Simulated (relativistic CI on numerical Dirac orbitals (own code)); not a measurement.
**Slater and spin-orbit integrals, Rf⁷⁷⁺**

Method of calculation: Dirac-Coulomb-Breit CI, orbitals from a KLI potential per configuration, QED by a radiative potential, unscaled Slater integrals (own radial code, finite nucleus).

Slater integrals F^k, G^k are unscaled and averaged over j, outside the closed core [Ne]; ζ comes from projecting the Hamiltonian with its Breit term on Σ l·s of the shell.

- 3s²3p⁶3d⁹: ζ(3d) = 1.0862e+06 cm⁻¹; <r>(3d) = 0.1139, <r^2>(3d) = 0.01507 (bohr units).
- 3s²3p⁵3d¹⁰: ζ(3p) = 9.6737e+06 cm⁻¹; <r>(3p) = 0.1233, <r^2>(3p) = 0.01782 (bohr units).
- 3s²3p⁶3d⁸4s: F^2(3d,3d) = 896820, F^4(3d,3d) = 578690, ζ(3d) = 1.0964e+06, G^2(3d,4s) = 107300 cm⁻¹; <r>(3d) = 0.1135, <r^2>(3d) = 0.01495, <r>(4s) = 0.2323, <r^2>(4s) = 0.06107 (bohr units).

(1) Give the Racah parameters of the d shell in 3s²3p⁶3d⁸4s.

Averages of the first 10 configurations, taken without configuration mixing, which lowers the lowest level and can move excited configurations by several eV; other configurations of the list can lie among them:

| Configuration | Parity | States | Average energy above the lowest level (eV) |
| --- | --- | --- | --- |
| 3s²3p⁶3d⁹ | even | 10 | 135.6 |
| 3s²3p⁵3d¹⁰ | odd | 6 | 1550.3 |
| 3s3p⁶3d¹⁰ | even | 2 | 3174.8 |
| 3s²3p⁶3d⁸4s | even | 90 | 3820.5 |
| 3s²3p⁶3d⁸4p | odd | 270 | 4437.1 |
| 3s²3p⁴3d¹⁰4s | even | 30 | 6636.9 |
| 3s²3p⁶3d⁸4d | even | 450 | 4975.9 |
| 3s²3p⁵3d⁹4s | odd | 120 | 5222.3 |
| 3s²3p⁶3d⁸4f | odd | 630 | 5294.0 |
| 3s²3p⁴3d¹⁰4p | odd | 90 | 7254.5 |

Answers

(1) B = F²/49 − 5F⁴/441 = 11741 cm⁻¹ and C = 35F⁴/441 = 45928 cm⁻¹.

Time and hardware: the calculation behind this needed 1.6 s of wall time on one thread (processor not recorded).
